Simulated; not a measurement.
Computed with an electronic-structure code on PBE0-D4/def2-TZVP structures; ΔE is electronic, products minus reactants. CCSD(T)/CBS is the MP2 limit (def2-TZVPP, def2-QZVPP) plus CCSD(T) − MP2 in def2-TZVPP, frozen cores. This one scheme is used for every species. Functionals use def2-TZVPP. B3LYP here is the variant with VWN-RPA as its local correlation; programs differ in this. For Ga, Se outer-core shells are correlated without core-valence functions, which leaves a few kJ/mol of doubt a bond. Scalar relativity is left out up to krypton. One conformer a species, not always the lowest.

Consider the formal exchange of groups at a Ga–Se bond: `C[CH2][GaH][SeH]` + CH₄ → `C[CH2][GaH][CH3]` + H₂Se.

| species | B3LYP energy (Eh) |
| --- | --- |
| `C[CH2][GaH][SeH]` | -4406.99183 |
| CH₄ | -40.53912 |
| `C[CH2][GaH][CH3]` | -2044.68727 |
| H₂Se | -2402.79026 |

Task: Work out ΔE.

Result: ΔE = (-2044.68727) + (-2402.79026) − (-4406.99183) − (-40.53912) = 0.05342 Eh = +140.3 kJ/mol. CCSD(T)/CBS gives +140.4 kJ/mol.

Largest T1 diagnostic among the species: 0.011.

The D4 term adds +3.3 kJ/mol with B3LYP and +1.8 kJ/mol with PBE0; it sums over pairs of atoms, weighted by their polarisabilities, and B3LYP, whose exchange is more repulsive, gets the larger term.

Wall times of runs on species here (3 to 13 atoms): PBE0-D4/def2-TZVPP single point (4 runs), 0.25 to 4.1 s each; CCSD(T)/def2-TZVPP single point (4 runs), 0.55 s to 4.4 min each. They ran on 2 to 4 threads of AMD EPYC 7R13 or Arm Neoverse V2 (where recorded). Some hosts were shared, so the times are rough. The program was a development build.
